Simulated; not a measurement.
HOSn (SMILES [OH+]=[Sn]) at its CCSD(T)/def2-TZVPP minimum, average atomic masses, point group Cs (bent).
(charge 1, multiplicity 1):
| atom | x (Å) | y (Å) | z (Å) |
|---|---|---|---|
| O | -1.6258 | -0.2100 | 0.0816 |
| Sn | 0.2406 | 0.0276 | -0.0107 |
| H | -2.5334 | 0.0825 | -0.0356 |

Cores are frozen in the correlated methods. Filled d and f shells under p-block atoms count as core.

The values were computed with an electronic-structure code (Gaussian basis) for Hartree–Fock, density functionals and correlated methods.  In def2 rows elements past Kr take small-core potentials, without spin–orbit coupling.

Harmonic frequencies (cm⁻¹): 217 755 3878.

Task: Work out the rotational constants, the zero-point energy, and the ideal-gas entropy and heat capacity at 298.15 K and 1 bar (rigid rotor, harmonic oscillator).

Result: 
Principal moments 0.168, 56.388, 56.556 u Å² give 16.8576/I = 100.4, 0.2990, 0.2981 cm⁻¹. Zero point: Σω/2 = 2425 cm⁻¹ = 6.93 kcal/mol. Translation R(1.5 ln M + 2.5 ln T − 1.1517) with M = 135.717 u: 170.10 J/(mol K). Rotation with σ = 1: q = 1767.8, S = R(ln q + 3/2) = 74.64. Vibration, summed over R(u/(eᵘ − 1) − ln(1 − e⁻ᵘ)) with u = 1.43878ω/T: 9.33, of which the lowest mode gives 8.29. S° = 254.1 J/(mol K); C_p = 4R + 10.64 = 43.90 J/(mol K).

The program is an electronic-structure code.
